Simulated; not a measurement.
Bi4+, configuration [Kr] 4d10 4f14 5s2 5p5 5d10 6s2 (not the ground configuration). Calculated with a radial shooting solver on a logarithmic mesh with Libxc functionals: scalar-relativistic Kohn-Sham, r2SCAN, spin-polarised, spherical densities, finite nucleus; open shells are filled with parallel spins first (spin-orbit coupling, left out, can overturn this in heavy ions); meta-GGA in the generalised Kohn-Sham scheme; Fermi nuclear charge, rms radius 5.5211 fm.

Normalised radial functions P(r) = r R(r), r in bohr:

r,5d up
0.001096,0.0000
0.001485,0.0000
0.001997,0.0001
0.002684,0.0002
0.003609,0.0004
0.004852,0.0009
0.006524,0.0019
0.008841,0.0042
0.01189,0.0089
0.01598,0.0187
0.02149,0.0377
0.02889,0.0727
0.03884,0.1312
0.05264,0.2188
0.07077,0.3153
0.09515,0.3725
0.1279,0.3061
0.172,0.0534
0.2312,-0.3152
0.3134,-0.5452
0.4213,-0.3500
0.5665,0.2305
0.7616,0.8289
1.024,1.0536
1.388,0.8402
1.866,0.4603
2.508,0.1678
3.373,0.0366
4.534,0.0040
6.096,0.0002

5d up: eigenvalue -73.513 eV, 2 radial nodes at r = 0.180, 0.510 bohr, <r> = 1.17 bohr, 90 % of the charge inside 1.74 bohr.

Time and hardware: the run behind this needed 0.35 s on one thread (processor not recorded).
